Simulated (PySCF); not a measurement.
C5H12Si.
SMILES: `[SiH3]CC1CCC1`

Torsions of this conformer, `[SiH3:1][CH2:2][CH:3]1[CH2:4][CH2:5][CH2:6]1`: Si1–C2–C3–C4 -173°.

The closed-shell ground state was solved at several levels (PySCF, density fitting, gas phase, non-relativistic). One conformer (not necessarily the lowest) at the PBE0-D3(BJ)/def2-SVP geometry, without solvent, vibrations or thermal averaging.

```tsv
level	basis functions	HOMO (eV)	LUMO (eV)	gap (eV)	dipole (D)
PBE0/pcSseg-1	169	-8.11	0.99	9.10	0.82
mPW1PW91/pcSseg-1	169	-8.14	1.03	9.17	0.81
```

Problem. Estimate the row for PBE0/def2-SVPD, a basis of 220 functions; the other rows only guide the guess.

Solution. HOMO -8.07 eV, LUMO 0.55 eV, gap 8.62 eV, dipole 0.85 D.

Problem. Over all these levels, which gives the widest orbital gap and which the narrowest?

Solution. mPW1PW91/pcSseg-1 (global hybrid, 25 % exact exchange) has the widest, 9.17 eV, and PBE0/def2-SVPD (global hybrid, 25 % exact exchange) the narrowest, 8.62 eV. Functional and basis both differ between the two, so the spread mixes both effects.

Problem. How far do the dipole and the HOMO energy spread over the levels?

Solution. The dipole runs from 0.81 to 0.85 D (mean 0.83 D) and the HOMO from -8.14 to -8.07 eV.

Wall time of the runs with 18 atoms in the input: mPW1PW91/pcSseg-1 NMR shielding, 21 s; PBE0/pcSseg-1 NMR shielding, 22 s; TDDFT PBE0/def2-SVPD, 4.2 min. They ran on one thread (processor not recorded). Each time covers all that its run computed.
